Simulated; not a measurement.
All-electron atom: Hs3+ in [Rn] 5f14 6d4 7s1. Method: non-relativistic Kohn-Sham, PBE, spin-unpolarised, spherical densities, point nucleus; relativity is left out, which matters for an element this heavy; computed with a radial shooting solver on a logarithmic mesh with Libxc functionals.

Unscreened Slater integrals over Kohn-Sham orbitals (hartree). Empty in this configuration: 7p.

integral,value
"F0(7s,7s)",0.31411
"F0(7s,6d)",0.36720
"G2(7s,6d)",0.070691
"F0(7s,6p)",0.38204
"G1(7s,6p)",0.029106
"F0(7s,5f)",0.40443
"G3(7s,5f)",0.015265
"F0(7s,7p)",0.29238
"G1(7s,7p)",0.19733
"F0(6d,6d)",0.51532
"F2(6d,6d)",0.27877
"F4(6d,6d)",0.18831
"F0(6d,6p)",0.57087
"F2(6d,6p)",0.29716
"G1(6d,6p)",0.35861
"G3(6d,6p)",0.22608
"F0(6d,5f)",0.64050
"F2(6d,5f)",0.18959
"F4(6d,5f)",0.093772
"G1(6d,5f)",0.061458
"G3(6d,5f)",0.056692
"G5(6d,5f)",0.046124
"F0(6d,7p)",0.33006
"F2(6d,7p)",0.11954
"G1(6d,7p)",0.045277
"G3(6d,7p)",0.040404
"F0(6p,6p)",0.65586
"F2(6p,6p)",0.36187
"F0(6p,5f)",0.78248
"F2(6p,5f)",0.29034
"G2(6p,5f)",0.11777
"G4(6p,5f)",0.097460
"F0(6p,7p)",0.34107
"F2(6p,7p)",0.095304
"G0(6p,7p)",0.016356
"G2(6p,7p)",0.023440
"F0(5f,5f)",1.1862
"F2(5f,5f)",0.60553
"F4(5f,5f)",0.40360
"F6(5f,5f)",0.29987
"F0(5f,7p)",0.35827
"F2(5f,7p)",0.053446
"G2(5f,7p)",0.012524
"G4(5f,7p)",0.011568
"F0(7p,7p)",0.27581
"F2(7p,7p)",0.15378

Derived for the open shells (J is the average intra-shell exchange parameter used in DFT+U). 6d: Racah B = F2/49 - 5 F4/441 = 0.003554 hartree, C = 35 F4/441 = 0.01495 hartree, C/B = 4.21, F4/F2 = 0.676, J = (F2 + F4)/14 = 0.03336 hartree.

Timing: the run behind this took 0.16 s of wall time on one thread (processor not recorded).
